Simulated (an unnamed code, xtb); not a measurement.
**A geometry optimisation of CH7ClSiSn with r2SCAN-D4/def2-SVP**

The starting geometry of this gas-phase singlet has its atoms placed at random.

```xyz
11

C    -1.4932   -0.3003   -0.1339
Cl   -0.7814   -1.5762    1.4955
Si   -0.9197   -0.5731   -1.7228
Sn    0.3476    0.1776   -0.0218
H     1.2759    0.4449   -1.9789
H    -0.2710    1.2274   -1.4048
H     1.6826   -1.2041   -0.2299
H     0.6050   -0.6338   -2.2709
H     0.4627   -1.8936   -0.3804
H    -0.1689    0.2064    1.4119
H     1.9618   -0.0636    1.1232
```

Task: One run relaxed it with r2SCAN-D4/def2-SVP. What is a likely outcome?

Result: It falls apart into CH3ClSiSn + H2 + H2. Distances that change by over a tenth: Si3–Sn4 (2.25 → 2.87 Å), Sn4–H5 (2.18 → 4.02 Å), Sn4–H10 (1.52 → 1.71 Å), Sn4–H11 (1.99 → 1.71 Å). Contacts that open: Cl2–Sn4 (2.58 → 3.49 Å), Si3–H8 (1.62 → 4.49 Å), Sn4–H7 (1.93 → 3.39 Å), Sn4–H9 (2.11 → 3.25 Å). Contacts that close: C1–Cl2 (2.19 → 1.72 Å), Si3–H6 (1.94 → 1.74 Å), H5–H8 (1.30 → 0.76 Å), H7–H9 (1.41 → 0.76 Å).

The energy falls by 13.02 eV over 75 steps:

| step | E − E(last) (eV) |
| --- | --- |
| 1 | 13.023 |
| 9 | 1.191 |
| 17 | 0.107 |
| 26 | 0.048 |
| 34 | 0.043 |
| 42 | 0.038 |
| 50 | 0.025 |
| 59 | 0.005 |
| 67 | 0.001 |
| 75 | 0.000 |

Final geometry (Å):

```xyz
11

C    -1.1294   -0.5234   -0.5437
Cl   -1.1067   -2.1610   -1.0768
Si   -2.3309    0.7784   -0.6909
Sn    0.2764    0.6283    0.4991
H     1.8202   -0.8949   -2.8865
H    -1.2207    1.7969    0.1747
H     1.9589   -2.3109    0.7270
H     1.2045   -1.2260   -2.5898
H     1.3260   -2.4459    0.3268
H     0.3588    0.6776    2.2104
H     1.5444    1.4924   -0.2629
```

From the same start GFN2-xTB ends elsewhere, in pieces: CH3ClSiSn + H2 + H2.

From so rough a start the end depends on the optimiser's path, so another program may land elsewhere. The end wasn't checked by frequencies. Atoms past krypton carry core potentials, without spin–orbit terms. Run with the unnamed code, 2.5 min on 2 threads of Intel(R) Xeon(R) 6975P-C (Granite Rapids) (shared host).
